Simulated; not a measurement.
Values are calculated unless marked as measured or tabulated.
Isoelectronic series with 23 electrons, all held in the configuration [Ar] 3d3 4s2, which need not be the ground one along the series. Code: a radial shooting solver on a logarithmic mesh with Libxc functionals. Model: Dirac Kohn-Sham, LDA (Slater exchange, Perdew-Wang correlation), spin-unpolarised, spherical densities, finite nucleus; open shells fill j = l - 1/2 first; Fermi nuclear charge, rms radius of each element as measured or else 0.836 A^(1/3) + 0.57 fm. Total energies (hartree) and orbital eigenvalues (hartree):

ion    E (hartree)      4s1/2      3d3/2
V       -947.07508   -0.17796   -0.19840
Ga8+   -1911.62088   -4.78341   -8.05786
Ag24+  -4940.76131  -27.02389  -46.26641
Cs32+   -7035.2465  -44.70896  -76.31750
Eu40+   -9545.8389  -67.02213  -113.7495
Lu48+  -12503.8443  -94.25321  -158.6781
Au56+  -15951.1251  -126.7936  -211.2489
Fr64+  -19943.5895  -165.1669  -271.6367
Am72+  -24559.0940  -210.0912  -340.0426
Lr80+  -29909.9600  -262.5767  -416.6929
Rg88+  -36159.4223  -324.0468  -501.8379

Cost: 11 timed runs behind this took 0.08 to 0.09 s of wall time each (median 0.08 s), on one thread (processor not recorded).
